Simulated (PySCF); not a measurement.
Job file and geometry (Å, from GFN2-xTB) of an NMR shielding run on SMILES C=C(F)C[Si@](C)([SiH3])OC, C$_{5}$H$_{13}$FOSi$_{2}$, PySCF, GIAO PBE0/pcSseg-1 NMR shielding, non-relativistic, gas phase; density fitting, a coarse starting grid and PySCF grid level 2 are the driver's defaults:

```
$ OMP_NUM_THREADS=1 python probes_run.py task.json out

{"job": {"kind": "nmr", "xc": "PBE0", "basis": "pcSseg-1"}, "charge": 0, "multiplicity": 1}
C      3.042751    -0.546392    -1.009140
C      2.406418    -0.189056     0.092038
F      2.611367    -0.917830     1.223792
C      1.413046     0.886142     0.272181
Si    -0.360867     0.147318     0.236036
C     -0.643714    -0.896442     1.812690
Si    -0.750022    -1.051775    -1.711314
O     -1.225789     1.537810     0.299162
C     -2.614084     1.666219     0.290952
H      3.722558    -1.378586    -1.020609
H      2.903809     0.000301    -1.921429
H      1.585985     1.380061     1.227597
H      1.526395     1.623308    -0.518432
H      0.090480    -1.691714     1.896850
H     -0.565036    -0.285808     2.710321
H     -1.628054    -1.359656     1.817451
H     -0.443296    -0.293626    -2.931125
H      0.027700    -2.290163    -1.782901
H     -2.161209    -1.445834    -1.849785
H     -3.041464     1.184442    -0.592211
H     -3.051360     1.211643     1.183105
H     -2.856024     2.729023     0.273923
```

Q: What does the program print?

A: 
```
coarse grid: 18912 points
cycle   1  E = -951.4917554763  dE =  8.339e-01  |g| = 8.534e-01  |ddm| = 4.097e+00
cycle   2  E = -951.3321152412  dE =  1.596e-01  |g| = 1.263e+00  |ddm| = 1.848e+00
cycle   3  E = -951.6278081105  dE = -2.957e-01  |g| = 1.578e-01  |ddm| = 1.328e+00
cycle   4  E = -951.6327727028  dE = -4.965e-03  |g| = 4.314e-02  |ddm| = 1.705e-01
cycle   5  E = -951.6331554158  dE = -3.827e-04  |g| = 1.042e-02  |ddm| = 4.179e-02
cycle   6  E = -951.6331748983  dE = -1.948e-05  |g| = 4.363e-03  |ddm| = 1.198e-02
cycle   7  E = -951.6331785465  dE = -3.648e-06  |g| = 8.123e-04  |ddm| = 3.805e-03
final grid: 172544 points
cycle   8  E = -951.7023641730  dE = -3.954e-05  |g| = 1.199e-02  |ddm| = 2.724e-02
cycle   9  E = -951.7023379919  dE =  2.618e-05  |g| = 1.713e-02  |ddm| = 2.057e-02
cycle  10  E = -951.7023931860  dE = -5.519e-05  |g| = 1.697e-03  |ddm| = 1.272e-02
cycle  11  E = -951.7023937681  dE = -5.821e-07  |g| = 2.280e-04  |ddm| = 1.720e-03
cycle  12  E = -951.7023937761  dE = -8.087e-09  |g| = 1.108e-04  |ddm| = 2.739e-04
cycle  13  E = -951.7023937779  dE = -1.801e-09  |g| = 2.989e-05  |ddm| = 9.485e-05
cycle  14  E = -951.7023937781  dE = -1.426e-10  |g| = 7.238e-06  |ddm| = 2.998e-05
converged SCF energy = -951.7023937781

GIAO shielding tensors (ppm)
atom      isotropic    diamagn.    paramagn.     s11        s22        s33       span
  0 C       93.773     258.737    -164.964     -4.366    127.947    157.737    162.103
  1 C       10.960     255.279    -244.319    -98.673     61.845     69.708    168.382
  2 F      254.956     478.050    -223.094    150.232    281.224    333.414    183.182
  3 C      157.126     257.195    -100.069    137.522    151.838    182.017     44.495
  4 Si     329.653     882.765    -553.113    288.834    323.340    376.784     87.949
  5 C      184.646     257.575     -72.929    174.443    182.736    196.760     22.317
  6 Si     481.333     882.931    -401.599    464.203    480.394    499.401     35.198
  7 O      317.321     400.968     -83.647    254.722    345.455    351.787     97.065
  8 C      133.598     242.998    -109.400    106.823    109.277    184.694     77.872
  9 H       27.107      29.652      -2.546     23.724     25.539     32.058      8.334
 10 H       27.458      33.097      -5.639     24.462     26.263     31.650      7.188
 11 H       29.631      32.341      -2.710     26.449     28.414     34.031      7.582
 12 H       29.606      34.276      -4.670     26.105     28.933     33.781      7.676
 13 H       31.332      33.175      -1.843     26.925     29.795     37.276     10.351
 14 H       31.313      32.164      -0.851     27.688     28.080     38.171     10.483
 15 H       31.195      32.327      -1.132     26.961     29.048     37.575     10.614
 16 H       28.488      31.143      -2.655     25.197     26.146     34.121      8.924
 17 H       28.404      31.128      -2.724     24.852     27.037     33.323      8.471
 18 H       28.326      30.543      -2.217     25.021     26.305     33.652      8.631
 19 H       28.139      29.612      -1.473     23.426     26.709     34.282     10.856
 20 H       28.053      29.156      -1.103     23.430     26.171     34.558     11.128
 21 H       27.762      27.834      -0.072     23.221     25.253     34.811     11.590
```

Q: Turn these shieldings into chemical shifts. References, each an isolated molecule treated in the same way: 13C (σref 186.93), 29Si (σref 349.16), 1H (σref 31.72) vs TMS; 19F (σref 170.95) against CFCl3; H2O for 17O (σref 336.08).

A: Averaging equivalent atoms: C 1: 176.0; C 0: 93.2; C 8: 53.3; C 3: 29.8; C 5: 2.3; F 2: -84.0; Si 4: 19.5; Si 6: -132.2; O 7: 18.8; H 9: 4.61; H 10: 4.26; H 19/20/21: 3.73; H 16/17/18: 3.31; H 12: 2.11; H 11: 2.09; H 13/14/15: 0.44 ppm. Unscaled 19F shifts against computed CFCl3 carry errors that often reach 10 to 50 ppm. Experimental scales use liquid or dissolved standards, which lie at an offset from isolated H2O (liquid H2O: subtract about 36 ppm).

Size and cost of the density-fitted run: 232 basis functions, 60 s wall time on 1 thread of an Arm Neoverse V1, shared host; peak memory 1.1 GiB.
